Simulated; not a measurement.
The input:
Input:
```yaml
crystal:
  periodic: [false, false, false]
  atoms:
    - {symbol: O, position_ang: [-0.00000000, -0.00000000, -1.66686897]}
    - {symbol: C, position_ang: [-0.00000000, -0.00000000, -0.51282480]}
    - {symbol: S, position_ang: [0.00000000, 0.00000000, 4.10288097]}
basis:
  gaussian:
    orbitals: 3-21G.json
hamiltonian:
  xc: b3lyp
```
The basis file holds 3-21G in the JSON format of the Basis Set Exchange. The C–S bond of OCS is stretched to three times its length. The run is a closed-shell singlet, not the triplet ground state of CO and a free S atom.

Predict the total energy from the program with B3LYP/3-21G.

-508.773078 Ha

Give the number of basis functions at the level B3LYP/3-21G.

31
